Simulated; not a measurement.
Consider the redistribution: `C[SiH](S)CF` + `[SiH3]N[SiH2]Br` → `C[SiH](S)N[SiH3]` + `FC[SiH2]Br`.

Program: an electronic-structure code. Geometries: PBE0-D4/def2-TZVP. ΔE: electronic, gas phase. CCSD(T)/CBS is the MP2 limit (def2-TZVPP, def2-QZVPP) plus CCSD(T) − MP2 in def2-TZVPP, frozen cores. Functionals use def2-TZVPP. B3LYP here is the variant with VWN-RPA as its local correlation; programs differ in this. For Br outer-core shells are correlated without core-valence functions, which leaves a few kJ/mol of doubt a bond. Scalar relativity is left out up to krypton. One conformer a species, not always the lowest.

```json
{"level": "PBE-D4", "ΔE (kcal/mol)": "0.9"}
{"level": "PBE0-D4", "ΔE (kcal/mol)": "0.7"}
{"level": "B3LYP", "ΔE (kcal/mol)": "1.4"}
{"level": "MP2/def2-TZVPP", "ΔE (kcal/mol)": "0.8"}
{"level": "SCS-MP2/def2-TZVPP", "ΔE (kcal/mol)": "0.9"}
{"level": "CCSD/def2-TZVPP", "ΔE (kcal/mol)": "0.8"}
{"level": "CCSD(T)/def2-TZVPP", "ΔE (kcal/mol)": "0.8"}
{"level": "HF/def2-QZVPP", "ΔE (kcal/mol)": "1.1"}
```

Task: What does CCSD(T)/CBS give? (Best estimate.)

Result: The calculation gave: +0.8 kcal/mol. The listed levels differ from it by 0.1, -0.1, 0.6, 0.0, 0.1, 0.0, 0.0, 0.3 kcal/mol.

Largest T1 diagnostic among the species: 0.011.

CCSD(T)/CBS has its own doubt, a few kJ/mol and more with outer-core shells, so smaller differences from it don't rank the levels.

Wall times of runs on species here (8 to 14 atoms): PBE-D4/def2-TZVPP single point (4 runs), 1.8 to 2.8 s each on 2 to 4 threads, plus one NVIDIA H100 GPU for one of the runs; PBE0-D4/def2-TZVP vibrational analysis (3 runs), 93 s to 3.5 min each on 4 threads. They ran on various AMD EPYC, Arm Neoverse and Intel Xeon processors. The hosts and some GPUs were shared with other jobs. The program was a development build.
